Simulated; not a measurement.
Results of a calculation; reference values are marked as such.
Dy3+, 63 electrons, occupied as [Kr] 4d10 4f9 5s2 5p5.5 5f0.5 (fractional occupations, a model configuration). Level of theory: Dirac Kohn-Sham, exchange-only B88, spin-unpolarised, spherical densities, finite nucleus; open shells fill j = l - 1/2 first; Fermi nuclear charge, rms radius 5.2218 fm (a radial shooting solver on a logarithmic mesh with Libxc functionals).

Normalised radial functions P(r) = r R(r) (large component), r in bohr:

r	4d5/2	4f7/2
0.001221	0.0000	0.0000
0.001668	0.0000	0.0000
0.002279	0.0001	0.0000
0.003138	0.0002	0.0000
0.004287	0.0005	0.0000
0.005857	0.0011	0.0000
0.008066	0.0027	0.0000
0.01102	0.0064	0.0000
0.01505	0.0148	0.0002
0.02057	0.0331	0.0005
0.02832	0.0726	0.0016
0.03869	0.1475	0.0047
0.05286	0.2777	0.0133
0.07221	0.4712	0.0353
0.09945	0.6962	0.0880
0.1359	0.8156	0.1943
0.1856	0.6375	0.3801
0.2536	0.0395	0.6439
0.3492	-0.8130	0.9301
0.477	-1.3720	1.1039
0.6517	-1.3066	1.0794
0.8975	-0.7949	0.8747
1.226	-0.3173	0.6015
1.675	-0.0770	0.3458
2.288	-0.0100	0.1590
3.151	-0.0005	0.0522
4.305	0.0000	0.0113
5.882	0.0000	0.0013
8.035	0.0000	0.0001
11.07	0.0000	0.0000
15.12	0.0000	0.0000

4d5/2: eigenvalue -185.32 eV, 1 radial node at r = 0.258 bohr, <r> = 0.613 bohr, 90 % of the charge inside 0.921 bohr. 4f7/2: eigenvalue -36.964 eV, 0 radial nodes, <r> = 0.807 bohr, 90 % of the charge inside 1.38 bohr.

Cost: the calculation behind this took 0.14 s of wall time on one thread (processor not recorded).
